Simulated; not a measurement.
**Reading a saddle point**

A first-order saddle point of CH₅AlBrCl, singlet, PBE0-D4/def2-TZVP, with one imaginary mode of 284i cm⁻¹:

```
9
angstrom
Al 0.1065 -0.5114 0.4814
H 0.4637 -1.8564 -0.3591
C -1.1426 0.8030 -0.1948
Cl 0.5608 -0.6717 2.5295
H 1.7128 -1.1217 -0.7814
Br 2.4964 0.1535 -0.7034
H -0.9018 1.7986 0.1864
H -1.1351 0.8413 -1.2865
H -2.1606 0.5649 0.1280
```

Computed with an electronic-structure code (basis: def2-TZVPP and def2-QZVPP); correlated methods freeze the cores. Filled d shells of the heavier atoms are correlated. The def2 sets are not built for correlating such inner shells, so the correlated values are less sure here. Extrapolation: Hartree–Fock as exp(−7.88 √X), correlation as X^−2.97.

Problem. Which contacts change along the imaginary mode, and what lies on either side? (A judgement: the text doesn't fix the answer.)

Solution. By the calculation: The step is CH₄AlCl ([CH3][AlH][Cl]) + HBr → CH₃AlBrCl ([CH3][Al]([Cl])[Br]) + H₂, with the molecules in contact on both sides. Shortening one way: Al1–Br6, H2–H5; lengthening the same way: Al1–H2, H5–Br6.
```tsv
pair	one side (Å)	saddle (Å)	other side (Å)
Al1–Br6	2.82	2.75	2.26
H2–H5	3.79	1.51	0.75
Al1–H2	1.58	1.63	2.39
H5–Br6	1.43	1.50	3.10
```

Problem. Which side is lower, and how far does the saddle lie above each? (To be estimated.)

Solution. The calculation gives: The side with Al1–Br6, H2–H5 short is lower by 126.5 kJ/mol; the saddle lies 150.6 kJ/mol above it and 24.1 kJ/mol above the other (CCSD(T) at an estimated basis limit (MP2 extrapolated from triple and quadruple zeta, plus CCSD(T) − MP2 in triple zeta); electronic energies).

The T1 diagnostic stays at or below 0.009.

Labels in which every atom is bracketed show which atoms are joined, not bond orders.

For scale, one of the runs: CCSD(T)/def2-TZVPP, 233 basis functions, launched by `dft run in.yaml --threads 8 --pin off --events-out ev --progress --plain --max-ram 19148MiB`. The run took 47 s on 8 CPU threads of an Intel Xeon Platinum 8488C (shared host), with 4 GiB of host memory at its peak.
